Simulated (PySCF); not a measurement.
# 19F chemical shifts

- GFN2-xTB geometry
- PBE0/pcSseg-1 with gauge-including orbitals
- code: PySCF 2.14
- one computed conformer, no solvent, no relativistic terms, rapidly exchanging positions averaged

Shieldings were converted by a linear fit to measured shifts: 19F: δ = 146.13 − 0.903σ +14.6 on sp3 carbon (rms 6.0 ppm, 223 shifts, 7.0 ppm with the 5 outliers that the fit left out vs CFCl3, solution or neat liquid). Occasional misses reach two or three times the rms, and more in compound classes unlike the fitted ones.

(1) Give the 19F shifts of `O=C(F)[C@]1(F)C[C@@H](C(F)(F)F)C1`.

(2) Order these by 19F shift, lowest first.
A. O=C(O)c1ccccc1F
B. C/C=C/CF
C. C#CCn1nc(F)cc1[SiH3]
D. FC1CCC1
E. CC(=S)[C@@H]1[SiH2]SCS[C@@H]1F
F. O=C(F)c1ccc(O)cc1

## Answers

(1) 
| compound | environment | δ (ppm) |
| --- | --- | --- |
| [O:1]=[C:2]([F:3])[C@:4]1([F:5])[CH2:6][C@@H:7]([C:8]([F:9])([F:10])[F:11])[CH2:12]1 | F3: fluorine bonded to C | 14.8 |
| [O:1]=[C:2]([F:3])[C@:4]1([F:5])[CH2:6][C@@H:7]([C:8]([F:9])([F:10])[F:11])[CH2:12]1 | F9/10/11: fluorine of a CF3 group (×3) | -77.7 |
| [O:1]=[C:2]([F:3])[C@:4]1([F:5])[CH2:6][C@@H:7]([C:8]([F:9])([F:10])[F:11])[CH2:12]1 | F5: fluorine on an sp3 carbon | -143.7 |

(2) B (-228.9 ppm, fluorine on an sp3 carbon), E (-167.4 ppm, fluorine on an sp3 carbon), D (-156.1 ppm, fluorine on an sp3 carbon), C (-137.6 ppm, aryl fluorine), A (-102.0 ppm, aryl fluorine), F (5.7 ppm, fluorine bonded to C).

Time and hardware: 7 timed runs behind this (PBE0/pcSseg-1 NMR shielding; inputs of 12 to 19 atoms) needed 7.1 s to 2.4 min of wall time each (median 43 s), on one thread of various Arm Neoverse and Intel Xeon processors (where recorded). Some hosts were shared, so the times are rough.
